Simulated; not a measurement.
Candidate structures and what became of them. BeH2. Multiplicity 1 throughout.

The numbers are results of Hartree-Fock/def2-TZVP, restricted, not measurements.

|  | start | first stationary point | final structure | point group | ΔE (kcal/mol) |
|---|---|---|---|---|---|
| A | bent 150 | minimum | same bonds, linear | D∞h | 0.0 |
| B | linear | minimum | same bonds, linear | D∞h | 0.0 |
| C | bent 120 | minimum | same bonds, linear | D∞h | 0.0 |
| D | bent 90 | minimum | same bonds, linear | D∞h | 0.0 |

ΔE is the electronic energy of the final structure above the lowest one found. Bonds are judged by distance (1.2 times the sum of covalent radii, 1.32 for bridging hydrogen, 1.5 where pieces are held stiffly; atoms across a flat four-ring of two O, N, S or halogen bridges, and doubly bridged s-block atoms, are not joined). These are local relaxations, not a global search.
